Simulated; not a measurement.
`[Cl][Hf]([Cl])([Cl])[I]` + `CC(C)N` → `CC(C)[NH][Hf]([Cl])([Cl])[Cl]` + HI at 400 K and 1 bar (ligand exchange at the Hf–I bond).

Program: an electronic-structure code. Geometries: PBE0-D4/def2-TZVP. ΔE: electronic, gas phase. CBS: MP2 limit from def2 TZ/QZ plus the TZ coupled-cluster correction, frozen cores. def2 core potentials past Kr. For Hf, I outer-core shells are correlated without core-valence functions, which leaves a few kJ/mol of doubt a bond. Each species was taken in one conformer, which may not be the lowest.

```json
{"species": "`[Cl][Hf]([Cl])([Cl])[I]`", "CCSD(T)/CBS energy (Eh)": "-1724.97910", "H − E (kJ/mol)": "45.1", "S (J/(mol·K))": "436.1"}
{"species": "`CC(C)N`", "CCSD(T)/CBS energy (Eh)": "-174.28253", "H − E (kJ/mol)": "345.1", "S (J/(mol·K))": "329.2"}
{"species": "`CC(C)[NH][Hf]([Cl])([Cl])[Cl]`", "CCSD(T)/CBS energy (Eh)": "-1601.20172", "H − E (kJ/mol)": "352.4", "S (J/(mol·K))": "544.4"}
{"species": "HI", "CCSD(T)/CBS energy (Eh)": "-298.03592", "H − E (kJ/mol)": "25.7", "S (J/(mol·K))": "215.0"}
```

H − E and S are ideal-gas, rigid-rotor, harmonic terms from PBE0-D4/def2-TZVP, for one conformer and one mirror image of each species. 1 Eh = 2625.50 kJ/mol, R = 8.31446 J/(mol·K).

**Question.** By hand: ΔE, ΔH, ΔS and ΔG.

**Answer.** ΔE = (-1601.20172) + (-298.03592) − (-1724.97910) − (-174.28253) = 0.02399 Eh = 63.0 kJ/mol. Δ(H − E) = 352.4 + 25.7 − 45.1 − 345.1 = -12.1, so ΔH = 50.9 kJ/mol. ΔS = 544.4 + 215.0 − 436.1 − 329.2 = -5.9 J/(mol·K). ΔG = 50.9 − 400 × (-5.9)/1000 = 53.3 kJ/mol.

**Question.** By hand: the equilibrium constant, and the temperature at which ΔG would vanish if ΔH and ΔS stayed fixed.

**Answer.** log₁₀ K = −ΔG/(RT ln 10) = -7.0. ΔH and −TΔS have one sign here, so there is no such temperature. One of them is within its doubt of zero, so this could turn.

The number of gas molecules stays the same, so ΔS is small and ΔH decides. A doubt of 5 kJ/mol in ΔE shifts log₁₀ K by 0.7 here. Other conformers and mirror images would add mixing entropy, several J/(mol·K) or more a flexible species. Modes under 60 cm⁻¹, often nearly free rotors, make the harmonic entropy too high. These are equilibria of isolated gas molecules and say nothing of rates. Largest T1 diagnostic: 0.013 (customary marks: 0.02 for closed shells, 0.045 for open ones).

Wall-clock times of runs on species here (2 to 16 atoms): PBE0-D4/def2-TZVP relaxation (4 runs), 2 to 56 s each on 2 to 5 threads, plus one NVIDIA H100 GPU for one of the runs; PBE0-D4/def2-TZVP vibrational analysis (4 runs), 3.6 s to 3.8 min each on 2 to 5 threads, plus one NVIDIA H100 GPU for one of the runs. They ran on various AMD EPYC and Arm Neoverse processors (where recorded). Some hosts and some GPUs were shared, and the program was a development build.
